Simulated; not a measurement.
Correlation energies from several functionals, in hartree. Species: Fr [Rn] 7s1; Ca [Ar] 4s2. All-electron calculation, non-relativistic Kohn-Sham, PBE, spin-polarised, spherical densities, point nucleus. Program: a radial shooting solver on a logarithmic mesh with Libxc functionals. Every spin shell is full or empty, so the densities are truly spherical. Functionals are evaluated on that one density, not self-consistently.

functional,Fr,Ca
PW92,-9.0781,-1.5764
PZ,-9.0887,-1.5739
Wigner,-4.6666,-1.0191
Chachiyo,-8.9815,-1.5489
PBE,-5.3686,-0.77391
P86,-6.0369,-0.88923
OP (B88),-4.6133,-0.79641
TPSS,-5.3647,-0.77939
revTPSS,-5.4103,-0.79925
SCAN,-5.3982,-0.77301
B95,-6.6749,-0.91181

Cost: of two timed runs behind this, the shorter needed 0.23 s of wall time and the longer 0.47 s, on one thread (processor not recorded).
